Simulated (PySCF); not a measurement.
PySCF was given this input:
```python
from pyscf import gto, scf, dft

mol = gto.M(
    atom='''
O     1.13377266    0.12435186   -0.36781878
B    -0.03360281   -0.52188624   -0.20573049
O    -1.12795819   -0.03404720    0.40341739
H     1.22824605    1.02526193   -0.02617740
H    -1.10674775    0.86173194    0.77004098
''',
    basis='6-311g**',
    spin=1,
    verbose=4,
)

mf = dft.UKS(mol)
mf.xc = 'tpss'
mf.kernel()
```

Q: Give the total energy at the level TPSS/6-311G** run with PySCF.

A: -176.5872 Eh

Q: Estimate the Mulliken (on the basis functions themselves) charges in atom order that TPSS/6-311G** returns for this input.

A: O1 -0.31, B2 0.19, O3 -0.31, H4 0.22, H5 0.22

Q: What nuclear repulsion energy does TPSS/6-311G** give?

A: 60.4700 Eh

Q: Estimate the <S^2> that TPSS/6-311G** returns for this input.

A: 0.753

Q: Predict the number of basis functions from TPSS/6-311G**.

A: 66

These values belong to the state on which the SCF converged, which isn't shown to be the lowest.
